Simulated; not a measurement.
# A geometry optimisation of C3H4Be with B3LYP-D3(BJ)/def2-SVP

The starting geometry of this gas-phase singlet was optimised with GFN2-xTB.

```yaml
atoms:
  - { symbol: C, position_ang: [-0.3998, -0.5464, 0.4200] }
  - { symbol: C, position_ang: [-0.3406, 0.5760, -0.1537] }
  - { symbol: C, position_ang: [-0.1763, 1.9181, -0.0327] }
  - { symbol: Be, position_ang: [-0.1110, 0.7987, 1.6042] }
  - { symbol: H, position_ang: [-0.5516, -1.5433, 0.0752] }
  - { symbol: H, position_ang: [0.0617, 1.0634, 2.8334] }
  - { symbol: H, position_ang: [0.7369, 2.3469, -0.4227] }
  - { symbol: H, position_ang: [-1.0391, 2.5445, -0.2150] }
```

Q: Where would you expect an optimisation with B3LYP-D3(BJ)/def2-SVP to take it?

A: A bond breaks, leaving `[BeH][CH]=C=C`. Distances that change by over a tenth: C3–Be4 (1.98 → 3.60 Å). Contacts that open: C2–Be4 (1.79 → 2.51 Å).

The energy falls by 0.34 eV over 24 steps:

| step | E − E(last) (eV) |
| --- | --- |
| 1 | 0.345 |
| 4 | 0.172 |
| 6 | 0.141 |
| 9 | 0.067 |
| 11 | 0.040 |
| 14 | 0.013 |
| 16 | 0.002 |
| 19 | 0.000 |
| 21 | 0.000 |
| 24 | 0.000 |

Final geometry (Å):

```xyz
8

C    -0.3283   -0.1801    0.6769
C    -0.2878    0.9275   -0.0331
C    -0.2346    2.0717   -0.6745
Be   -0.1121    0.0524    2.3092
H    -0.4962   -1.1287    0.1454
H     0.0653    0.2916    3.6026
H     0.7118    2.4584   -1.0668
H    -1.1379    2.6651   -0.8512
```

Frequencies at the end are all real (lowest 102 cm⁻¹). Run with an electronic-structure code, 43 s on 1 thread of Arm Neoverse V2, on a shared host.
